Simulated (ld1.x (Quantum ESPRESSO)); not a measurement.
# Ni TM: all-electron and pseudo phase curves

Ni, norm-conserving Troullier–Martins (Kleinman–Bylander form), made with ld1.x (Quantum ESPRESSO) 7.5 (PBE, scalar-relativistic). Core [Ne] 3s2, reference 3p6 3d8 4s0 4p0 (charge +2). Waves: 3p (bound): rc 1.10 bohr; 3d (bound): rc 1.70 bohr; 4f channel at 0.45 Ry: rc 1.80 bohr; 4s (bound, empty): rc 2.15 bohr. Local part: the s channel. Core correction: none.

The phase is arctan(r·u′/u) with u = r·R(r), unwrapped; energies in Ry, scanned from -9 to 5 Ry. A pole is an energy at which the radial function vanishes at the test radius. The pseudo phase is shifted by a multiple of π to meet the all-electron one at the reference energy, and phase errors are pseudo minus all-electron; the curves can meet again beyond the range given. Levels narrower than the energy grid can be missing from the lists of poles.

**Question.** For each channel, where are the poles, and over which energies does the pseudopotential scatter like the atom?

**Answer.**

```
channel  radius (bohr)  reference energy (Ry)  poles, all-electron  poles, pseudo  unbroken range about the reference energy with phases within 0.05 rad  phase error 1 Ry above the reference energy (rad)
      s           2.34                  -1.59                 0.61           0.50                                                              below 2.0                                             -0.005
      p           2.34                  -6.70          -6.68, 1.80    -6.68, 3.70                                                             below -2.4                                             +0.002
      d           2.34                  -2.08          -1.95, 3.83          -1.95                                                             below -0.8                                             +0.030
      f           2.34                   0.45                 4.53           4.62                                                        the whole range                                             +0.002
```

Phases in the f channel:

```json
{"E (Ry)": "-9.00", "all-electron": "1.431", "pseudo": "1.431"}
{"E (Ry)": "-8.52", "all-electron": "1.427", "pseudo": "1.427"}
{"E (Ry)": "-8.04", "all-electron": "1.423", "pseudo": "1.423"}
{"E (Ry)": "-7.56", "all-electron": "1.419", "pseudo": "1.419"}
{"E (Ry)": "-7.08", "all-electron": "1.414", "pseudo": "1.414"}
{"E (Ry)": "-6.60", "all-electron": "1.409", "pseudo": "1.409"}
{"E (Ry)": "-6.12", "all-electron": "1.403", "pseudo": "1.403"}
{"E (Ry)": "-5.64", "all-electron": "1.396", "pseudo": "1.396"}
{"E (Ry)": "-5.16", "all-electron": "1.389", "pseudo": "1.389"}
{"E (Ry)": "-4.68", "all-electron": "1.381", "pseudo": "1.381"}
{"E (Ry)": "-4.20", "all-electron": "1.372", "pseudo": "1.372"}
{"E (Ry)": "-3.72", "all-electron": "1.361", "pseudo": "1.361"}
{"E (Ry)": "-3.24", "all-electron": "1.348", "pseudo": "1.348"}
{"E (Ry)": "-2.76", "all-electron": "1.333", "pseudo": "1.333"}
{"E (Ry)": "-2.28", "all-electron": "1.315", "pseudo": "1.315"}
{"E (Ry)": "-1.80", "all-electron": "1.292", "pseudo": "1.292"}
{"E (Ry)": "-1.32", "all-electron": "1.262", "pseudo": "1.262"}
{"E (Ry)": "-0.84", "all-electron": "1.222", "pseudo": "1.222"}
{"E (Ry)": "-0.36", "all-electron": "1.165", "pseudo": "1.165"}
{"E (Ry)": "0.12", "all-electron": "1.075", "pseudo": "1.075"}
{"E (Ry)": "0.60", "all-electron": "0.919", "pseudo": "0.919"}
{"E (Ry)": "1.08", "all-electron": "0.598", "pseudo": "0.598"}
{"E (Ry)": "1.56", "all-electron": "-0.080", "pseudo": "-0.077"}
{"E (Ry)": "2.04", "all-electron": "-0.805", "pseudo": "-0.801"}
{"E (Ry)": "2.52", "all-electron": "-1.167", "pseudo": "-1.163"}
{"E (Ry)": "3.00", "all-electron": "-1.341", "pseudo": "-1.337"}
{"E (Ry)": "3.48", "all-electron": "-1.442", "pseudo": "-1.437"}
{"E (Ry)": "3.96", "all-electron": "-1.510", "pseudo": "-1.504"}
{"E (Ry)": "4.44", "all-electron": "-1.562", "pseudo": "-1.554"}
{"E (Ry)": "4.92", "all-electron": "-1.606", "pseudo": "-1.596"}
```

The run behind this took 2.8 s of wall time on one thread (processor not recorded).
